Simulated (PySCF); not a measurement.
Geometry:
```tsv
atom	x (Å)	y (Å)	z (Å)
C1	2.850	0.262	-0.977
O2	1.633	0.428	-0.388
Al3	0.605	-0.843	0.340
N4	-1.075	-0.030	0.436
C5	-1.303	1.349	0.177
C6	-2.251	-0.741	0.788
H7	3.151	1.162	-1.562
H8	3.684	0.084	-0.255
H9	2.894	-0.593	-1.695
H10	1.188	-1.281	1.819
H11	0.560	-2.176	-0.633
H12	-2.041	1.526	-0.648
H13	-0.360	1.835	-0.120
H14	-1.713	1.910	1.057
H15	-3.050	-0.696	0.003
H16	-2.744	-0.371	1.724
H17	-2.034	-1.812	0.949
```

Total charge -1.

Geometry: PBE0-D3(BJ)/def2-SVP; GIAO absolute shieldings from PySCF 2.14, gas phase, non-relativistic, averaged over equivalent atoms.

At PBE0/pcSseg-1 (164 basis functions, 19 s wall time on 1 thread of an Arm Neoverse V1, shared host):
```json
{"atoms": "C1", "σ (ppm)": "130.9"}
{"atoms": "C5/C6", "σ (ppm)": "141.7"}
{"atoms": "O2", "σ (ppm)": "340.1"}
{"atoms": "Al3", "σ (ppm)": "459.9"}
{"atoms": "N4", "σ (ppm)": "254.4"}
{"atoms": "H10/H11", "σ (ppm)": "27.27"}
{"atoms": "H7/H8/H9", "σ (ppm)": "27.56"}
{"atoms": "H12/H13/H14/H15/H16/H17", "σ (ppm)": "28.85"}
```

Question: What do these become at HF/pcSseg-1?

Answer: 
```tsv
atoms	σ at HF/pcSseg-1	change
C1	143.6	+12.7
C5/C6	152.1	+10.4
O2	363.9	+23.8
Al3	499.3	+39.4
N4	272.7	+18.3
H10/H11	28.18	+0.91
H7/H8/H9	28.47	+0.91
H12/H13/H14/H15/H16/H17	29.52	+0.67
```

The largest change is at Al3 (aluminium bonded to N, O, 2 H). Cost: 164 basis functions, 8.7 s wall time on 1 thread of an Arm Neoverse V1, shared host.
